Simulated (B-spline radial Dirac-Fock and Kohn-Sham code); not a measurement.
The Bk atom: differential elastic cross section for electrons at 6.16 keV

Level of theory: relativistic (Dirac) partial waves in the static field of the Dirac-Fock atom with Furness-McCarthy exchange, without polarisation or absorption potentials; a B-spline atomic structure program.

Input file task.json (cfg lists n, l and occupation; rrms is the nuclear radius in fm):

```json
{"items": [{
  "Z": 97,
  "q": 0,
  "cfg": [[1, 0, 2], [2, 0, 2], [2, 1, 6], [3, 0, 2], [3, 1, 6], [3, 2, 10], [4, 0, 2], [4, 1, 6], [4, 2, 10], [4, 3, 14], [5, 0, 2], [5, 1, 6], [5, 2, 10], [5, 3, 9], [6, 0, 2], [6, 1, 6], [7, 0, 2]],
  "A": 247,
  "rrms": 5.8153,
  "do": "elastic",
  "energies": [[6160.0, 0]],
  "theta": [5, 10, 15, 20, 25, 30, 35, 40, 45, 50, 55, 60, 65, 70, 75, 80, 85, 90, 95, 100, 105, 110, 115, 120, 125, 130, 135, 140, 145, 150, 155, 160, 165, 170, 175]
}]}
```

Command: `python xray2_run.py task.json out`

```
θ (°)  dσ/dΩ (a₀²/sr)  Sherman function
    5            40.5             0.000
   10            5.74             0.000
   15            1.81            -0.005
   20           0.823            -0.009
   25           0.440            -0.004
   30           0.262             0.015
   35           0.170             0.040
   40           0.117             0.058
   45          0.0832             0.052
   50          0.0617             0.015
   55          0.0481            -0.049
   60          0.0396            -0.118
   65          0.0347            -0.162
   70          0.0318            -0.163
   75          0.0300            -0.121
   80          0.0284            -0.048
   85          0.0265             0.041
   90          0.0241             0.136
   95          0.0210             0.230
  100          0.0175             0.318
  105          0.0138             0.388
  110          0.0105             0.412
  115         0.00815             0.322
  120         0.00722             0.067
  125         0.00815            -0.226
  130          0.0112            -0.366
  135          0.0164            -0.370
  140          0.0236            -0.321
  145          0.0325            -0.263
  150          0.0424            -0.209
  155          0.0527            -0.163
  160          0.0625            -0.122
  165          0.0712            -0.088
  170          0.0779            -0.056
  175          0.0822            -0.028
```

The total elastic cross section is 5.37 a₀², the first transport cross section 0.401 a₀² and the second, weighted with (3/2) sin²θ, 0.516 a₀². The mean deflection is ⟨1 − cos θ⟩ = 0.0746, and 2.6 % of the collisions scatter beyond 90°.

On this grid of angles the cross section has a minimum near 120°.

Values without a named source are computed, but for edge energies of neutral atoms, which are taken from tables.
